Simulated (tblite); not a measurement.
Species: C7H13FO.
Numbering: `[CH3:1][CH:2]([CH3:3])[C:4]([CH3:5])([CH3:6])[C:7](=[O:8])[F:9]` (hydrogens: H10, H11, H12 on C1; H13 on C2; H14, H15, H16 on C3; H17, H18, H19 on C5; H20, H21, H22 on C6)

Geometry (GFN2-xTB, Å), atoms numbered from 1 in this order:
```xyz
22
C7H13FO angstrom
C     -1.422   -1.305    0.408
C     -0.911    0.115    0.177
C     -1.529    0.681   -1.102
C      0.639    0.210    0.148
C      1.247   -0.291    1.469
C      1.277   -0.528   -1.029
C      1.010    1.665    0.040
O      1.675    2.228   -0.756
F      0.487    2.392    1.079
H     -2.509   -1.295    0.414
H     -1.098   -1.974   -0.385
H     -1.086   -1.702    1.362
H     -1.249    0.731    1.018
H     -1.342    0.024   -1.948
H     -2.606    0.773   -0.981
H     -1.129    1.666   -1.333
H      0.739    0.152    2.323
H      1.165   -1.372    1.530
H      2.302   -0.028    1.521
H      1.003   -1.579   -1.014
H      0.969   -0.091   -1.974
H      2.360   -0.454   -0.965
```

Calculated harmonic vibrations of the isolated species, GFN2-xTB (tblite), most abundant isotopes, no scaling. This tight-binding method is rough: wavenumbers can miss measured ones by several per cent, in bad cases by 10 to 20. One conformer, not necessarily the lowest.

Harmonic wavenumbers (cm⁻¹): 33.5, 61.8, 159.5, 164.5, 196.4, 223.5, 233.3, 248.2, 278.0, 307.6, 335.0, 369.3, 393.4, 459.8, 511.0, 594.3, 685.3, 727.8, 842.9, 936.7, 948.6, 967.6, 975.1, 983.3, 996.0, 1020.3, 1090.3, 1146.1, 1162.7, 1197.8, 1221.6, 1253.6, 1320.1, 1348.3, 1401.0, 1408.3, 1417.2, 1425.2, 1479.8, 1486.3, 1489.2, 1494.7, 1503.1, 1507.4, 1511.9, 1516.7, 1862.5, 2936.9, 3028.5, 3032.1, 3036.4, 3038.5, 3042.3, 3043.9, 3044.9, 3049.5, 3052.5, 3055.8, 3060.3, 3063.1.

A = 2096, B = 1299, C = 1221 MHz; mass 132.095 u (most abundant isotopes); point group C1, symmetry number 1.

**Question.** Zero-point energy?

**Answer.** ½Σν̃ = 41191 cm⁻¹ = 492.75 kJ/mol.

**Question.** What is S at 273.15 K and 1 bar for an ideal gas of classical rigid rotors and harmonic oscillators?

**Answer.** Translation 167.94, rotation 120.07, vibration 125.32: S = 413.3 J/(mol K).

**Question.** And Cp and H(273.15 K) − H(0)?

**Answer.** Cp = 165.35 J/(mol K), of which vibrations give 132.09 (their classical limit is 60 R = 498.9); H(273.15 K) − H(0) = 27.48 kJ/mol without the zero-point energy, 18.40 from vibrations.

**Question.** Which modes carry the vibrational entropy at 273.15 K?

**Answer.** 33.5 cm⁻¹: 22.75; 61.8 cm⁻¹: 17.68; 159.5 cm⁻¹: 10.00; 164.5 cm⁻¹: 9.76; 196.4 cm⁻¹: 8.39; 223.5 cm⁻¹: 7.42 J/(mol K); the other 54 give 49.31 together.

**Question.** What must be added to the electronic energy to get the Gibbs energy at 273.15 K and 1 bar?

**Answer.** ZPE + [H(273.15 K) − H(0)] − T·S = 492.75 + 27.48 − 112.90 = 407.33 kJ/mol.

Hindered rotation and anharmonicity are outside this model. Other conformers, if any are populated, would add a mixing term that is left out. The structure is chiral; the term R ln 2 for an equal mix with its mirror image is left out.
